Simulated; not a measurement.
A set of 12 reactions (isomerisation), with CCSD(T)/CBS values in kJ/mol:

```json
{"reaction": "`CB(O)C=O` → `B1COCO1`", "ΔE": "69.6"}
{"reaction": "`NC1[SiH2][SiH2]1` → `[SiH3]C1N[SiH2]1`", "ΔE": "-51.7"}
{"reaction": "`O[SiH](F)[O][GeH3]` → `[OH][GeH2][SiH](O)F`", "ΔE": "144.2"}
{"reaction": "`CC#[C][GeH2][NH2]` → `[CH]1=NC[CH2][GeH2]1`", "ΔE": "-21.4"}
{"reaction": "`C=COC(C)F` → `FC1CCOC1`", "ΔE": "-24.9"}
{"reaction": "`CC(=N)[SiH3]` → `C=C(N)[SiH3]`", "ΔE": "2.8"}
{"reaction": "`CC#[C][GeH2][NH2]` → `C=[C]1[CH2][GeH]1[NH2]`", "ΔE": "74.1"}
{"reaction": "`C=CC(=N)F` → `N=C=CCF`", "ΔE": "88.7"}
{"reaction": "`CN=CC(C)=N` → `CNCC=C=N`", "ΔE": "87.9"}
{"reaction": "`F[SiH2]N[SiH2][SiH3]` → `N[SiH2][SiH](F)[SiH3]`", "ΔE": "94.6"}
{"reaction": "`FC([SiH3])[SiH2]S` → `C[Si](F)([SiH3])S`", "ΔE": "-273.5"}
{"reaction": "`COC(C)=O` → `C=COCO`", "ΔE": "126.0"}
```

Isolated molecules relaxed with PBE0-D4/def2-TZVP; ΔE leaves out vibrations. CBS: MP2 limit from def2 TZ/QZ plus the TZ coupled-cluster correction, frozen cores. Functionals use def2-TZVPP. B3LYP here is the variant with VWN-RPA as its local correlation; programs differ in this. For Ge outer-core shells are correlated without core-valence functions, which leaves a few kJ/mol of doubt a bond. Scalar relativity is left out up to krypton. Each species was taken in one conformer, which may not be the lowest.

(1) Give the mean, mean absolute and largest difference (level minus CCSD(T)/CBS, kJ/mol) for: PBE-D4, r2SCAN-D4, PBE0-D4, ωB97M-V, B2PLYP, B3LYP, HF/def2-TZVPP, CCSD(T)/def2-TZVPP, HF/def2-QZVPP, MP2/def2-QZVPP, SCS-MP2/def2-QZVPP, HF/CBS(def2), MP2/CBS(def2), CCSD/CBS(def2). (Estimate.)

The largest T1 diagnostic in the set is 0.015, for `CB(O)C=O` (customary mark 0.02).

CCSD(T)/CBS is a level of theory with its own doubt, and the functionals carry their triple-zeta basis error, so these figures describe this set and don't rank the functionals.

Results:

(1) The program gave:
```csv
level,mean,mean absolute,largest
PBE-D4,-7.7,13.0,-27.6
r2SCAN-D4,-3.2,6.5,11.1
PBE0-D4,-7.6,11.4,-21.6
ωB97M-V,-0.5,3.5,9.8
B2PLYP,3.1,5.4,12.4
B3LYP,1.9,7.1,14.5
HF/def2-TZVPP,12.0,14.8,46.6
CCSD(T)/def2-TZVPP,2.3,2.5,7.4
HF/def2-QZVPP,12.0,15.1,46.3
MP2/def2-QZVPP,0.8,5.8,11.1
SCS-MP2/def2-QZVPP,3.8,6.6,16.0
HF/CBS(def2),12.0,15.2,46.2
MP2/CBS(def2),-0.2,5.3,10.4
CCSD/CBS(def2),0.5,1.9,5.1
```

Wall times of runs on species here (9 to 14 atoms): PBE-D4/def2-TZVPP single point (23 runs), 1.8 to 5.5 s each; r2SCAN-D4/def2-TZVPP single point (23 runs), 2.6 to 8.5 s each; B97M-V/def2-TZVPP single point (13 runs), 4.8 to 14 s each; MP2/def2-QZVPP single point (23 runs), 18 to 57 s each; PBE0-D4/def2-TZVP relaxation (23 runs), 13 to 95 s each; CCSD(T)/def2-TZVPP single point (23 runs), 77 s to 18 min each. They ran on 2 to 4 threads of various AMD EPYC, Arm Neoverse and Intel Xeon processors. The hosts were shared, and the program was a development build.
